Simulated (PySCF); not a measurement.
C₅H₅Cl, SMILES CC#C/C=C\Cl. Atoms are numbered in the order given.

```xyz
11

C     -3.1765     0.4700     0.6685
C     -1.8137    -0.0344     0.7144
C     -0.6581    -0.4515     0.7424
C      0.6647    -0.9528     0.8005
C      1.7004    -0.5814     0.0051
Cl     1.5747     0.6005    -1.2487
H     -3.4267     1.0456     1.5851
H     -3.3287     1.1430    -0.2011
H     -3.9132    -0.3572     0.5867
H      0.8926    -1.7213     1.5612
H      2.7044    -1.0178     0.1103
```

Coordinates come from a PBE-D3(BJ)/def2-SVP optimisation. The structure was generated by enumeration; whether it is a known compound was not checked.

Calculation: PySCF with PBE-D3(BJ)/def2-SVP.

Frequencies are harmonic and unscaled.

A small imaginary wavenumber (i) marks a very flat motion, where grid noise or a shallow saddle decides the sign.

Computed harmonic wavenumbers and intensities:
```csv
mode,ν (cm⁻¹),IR (km/mol),moving atoms (share of kinetic energy)
1,11i,0.0,H 97 %
2,73,1.8,"C 49 %, Cl 39 %, H 13 %"
3,163,9.2,"C 74 %, H 25 %"
4,225,4.3,"C 67 %, Cl 19 %, H 14 %"
5,340,0.6,"C 80 %, H 19 %"
6,370,0.8,"C 83 %, H 10 %"
7,509,3.7,"C 78 %, H 20 %"
8,607,5.0,"C 82 %, H 10 %"
9,703,36.8,"H 70 %, C 29 %"
10,708,21.6,"C 71 %, Cl 20 %, H 9 %"
11,841,45.6,"C 74 %, H 19 %"
12,880,0.1,"H 78 %, C 22 %"
13,985,4.1,"H 69 %, C 31 %"
14,990,6.0,"H 68 %, C 32 %"
15,1143,2.9,"H 66 %, C 33 %"
16,1186,0.9,"H 67 %, C 33 %"
17,1311,16.2,"H 63 %, C 37 %"
18,1343,10.4,"H 64 %, C 36 %"
19,1389,9.7,H 97 %
20,1389,7.9,H 97 %
21,1614,25.7,C 95 %
22,2272,24.3,C 100 %
23,2955,26.5,H 97 %
24,3034,3.2,"H 91 %, C 9 %"
25,3043,3.0,"H 91 %, C 9 %"
26,3075,8.1,H 92 %
27,3149,4.8,"H 91 %, C 9 %"
```
